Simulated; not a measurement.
Basis-set series for C$_{5}$H$_{5}$ClF$_{2}$Hf (`[F][Hf]1234([F])([Cl])[C@H]5[C@@H]1[C@@H]2[C@@H]3[C@H]54`). Total charge 0; spin multiplicity 1. Hf: def2 effective core potential. The structure was optimised at the PBE0-D4/def2-TZVP level.

```json
{"functional": "PBE0-D4", "basis": "def2-SVP", "functions": "173", "energy (Eh)": "-900.72325", "HOMO (eV)": "-8.01", "LUMO (eV)": "-1.06"}
{"functional": "PBE0-D4", "basis": "def2-QZVPP", "functions": "700", "energy (Eh)": "-901.38000", "HOMO (eV)": "-7.94", "LUMO (eV)": "-1.06"}
{"functional": "ωB97M-V", "basis": "def2-SVP", "functions": "173", "energy (Eh)": "-901.06607", "HOMO (eV)": "-10.08", "LUMO (eV)": "1.04"}
{"functional": "ωB97M-V", "basis": "def2-QZVPP", "functions": "700", "energy (Eh)": "-901.73320", "HOMO (eV)": "-10.02", "LUMO (eV)": "0.81"}
```

(1) Give the rows for def2-TZVPP. (Best estimate.)

Answers

(1) Computed: 
| functional | basis | functions | energy (Eh) | HOMO (eV) | LUMO (eV) |
| --- | --- | --- | --- | --- | --- |
| PBE0-D4 | def2-TZVPP | 385 | -901.34560 | -7.93 | -1.03 |
| ωB97M-V | def2-TZVPP | 385 | -901.70099 | -10.01 | 1.03 |

Positive LUMOs are unbound and depend on the basis.

Wall-clock times of runs on this molecule (14 atoms): PBE0-D4/def2-TZVPP single point, 4.8 s; PBE0-D4/def2-QZVPP single point, 6 s; wB97M-V/def2-QZVPP single point, 11 s; PBE0-D4/def2-TZVP vibrational analysis, 4.8 min. They ran on one NVIDIA H100 GPU, with 2 threads of AMD EPYC 7R13. The hosts and some GPUs were shared, and the program was a development build.
